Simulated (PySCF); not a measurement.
C8H9 (SMILES [CH2]c1ccc(C)cc1), doublet, geometry from GFN2-xTB.

PySCF was given this input:
```python
from pyscf import gto, scf, dft

mol = gto.M(
    atom='''
C    -2.86940762    0.04230958    0.04061680
C    -1.49251200    0.02059238    0.02077269
C    -0.76964542   -1.10670664   -0.46122192
C     0.60065833   -1.11868845   -0.47556411
C     1.34045314   -0.02581735   -0.01768787
C     2.83523812   -0.03240613   -0.04110719
C     0.64717806    1.09259535    0.45923992
C    -0.72087053    1.12517956    0.48211883
H    -3.44548796   -0.79521068   -0.30925238
H    -3.40864576    0.89741059    0.40629066
H    -1.32637261   -1.96090267   -0.81821381
H     1.12443398   -1.98904985   -0.84687777
H     3.21858061   -1.01579588   -0.30197407
H     3.23522463    0.25477780    0.93086154
H     3.20460889    0.68682114   -0.77355242
H     1.21174650    1.94351087    0.81542914
H    -1.24064055    1.99608895    0.85428617
''',
    basis='sto-3g',
    spin=1,
    verbose=4,
)

mf = dft.UKS(mol)
mf.xc = 'r2scan'
mf.kernel()
mf.analyze()
```

### Question
What is the computed HOMO energy (R2SCAN/STO-3G (PySCF))?

### Answer
-2.55 eV

### Question
What nuclear repulsion energy does R2SCAN/STO-3G give?

### Answer
332.6090 Eh

### Question
Estimate the dipole moment that R2SCAN/STO-3G returns for this input.

### Answer
0.33 D

### Question
What is the computed number of basis functions (R2SCAN/STO-3G)?

### Answer
49

### Question
Give the total energy at the level R2SCAN/STO-3G.

### Answer
-306.2980 Eh

### Question
Predict the <S^2> from R2SCAN/STO-3G.

### Answer
0.813

These values belong to the state on which the SCF converged, which isn't shown to be the lowest.
